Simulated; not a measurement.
All-electron atom: the sulfur ion S2+ in [Ne] 3s2 3p2. Calculated with a radial shooting solver on a logarithmic mesh with Libxc functionals: Dirac Kohn-Sham, revPBE, spin-unpolarised, spherical densities, point nucleus; open shells are shared between the two j in proportion to 2j + 1.

Normalised radial functions P(r) = r R(r) (large component), r in bohr:

| r | 1s1/2 | 2p1/2 | 3p3/2 |
|---|---|---|---|
| 0.007247 | 0.8158 | 0.0072 | 0.0020 |
| 0.009213 | 1.0034 | 0.0112 | 0.0032 |
| 0.01171 | 1.2236 | 0.0175 | 0.0051 |
| 0.01489 | 1.4761 | 0.0272 | 0.0081 |
| 0.01893 | 1.7565 | 0.0422 | 0.0126 |
| 0.02406 | 2.0541 | 0.0649 | 0.0196 |
| 0.03059 | 2.3501 | 0.0990 | 0.0301 |
| 0.03889 | 2.6151 | 0.1491 | 0.0455 |
| 0.04943 | 2.8095 | 0.2212 | 0.0677 |
| 0.06284 | 2.8875 | 0.3217 | 0.0987 |
| 0.07989 | 2.8064 | 0.4564 | 0.1399 |
| 0.1016 | 2.5423 | 0.6278 | 0.1919 |
| 0.1291 | 2.1079 | 0.8315 | 0.2523 |
| 0.1628 | 1.5829 | 1.0443 | 0.3122 |
| 0.207 | 1.0274 | 1.2521 | 0.3635 |
| 0.2631 | 0.5609 | 1.4041 | 0.3847 |
| 0.3345 | 0.2465 | 1.4521 | 0.3524 |
| 0.4252 | 0.0824 | 1.3634 | 0.2465 |
| 0.5406 | 0.0196 | 1.1405 | 0.0601 |
| 0.6872 | 0.0030 | 0.8306 | -0.1902 |
| 0.8736 | 0.0003 | 0.5115 | -0.4606 |
| 1.111 | 0.0000 | 0.2581 | -0.6893 |
| 1.412 | 0.0000 | 0.1021 | -0.8069 |
| 1.795 | 0.0000 | 0.0296 | -0.7663 |
| 2.282 | 0.0000 | 0.0058 | -0.5881 |
| 2.9 | 0.0000 | 0.0007 | -0.3597 |
| 3.687 | 0.0000 | 0.0000 | -0.1712 |
| 4.687 | 0.0000 | 0.0000 | -0.0590 |
| 5.959 | 0.0000 | 0.0000 | -0.0134 |

1s1/2: eigenvalue -2432.6 eV, 0 radial nodes, <r> = 0.0968 bohr, 90 % of the charge inside 0.173 bohr. 2p1/2: eigenvalue -183.08 eV, 0 radial nodes, <r> = 0.440 bohr, 90 % of the charge inside 0.733 bohr. 3p3/2: eigenvalue -27.918 eV, 1 radial node at r = 0.575 bohr, <r> = 1.77 bohr, 90 % of the charge inside 2.69 bohr.

Cost: the calculation behind this took 0.12 s on one thread (processor not recorded).
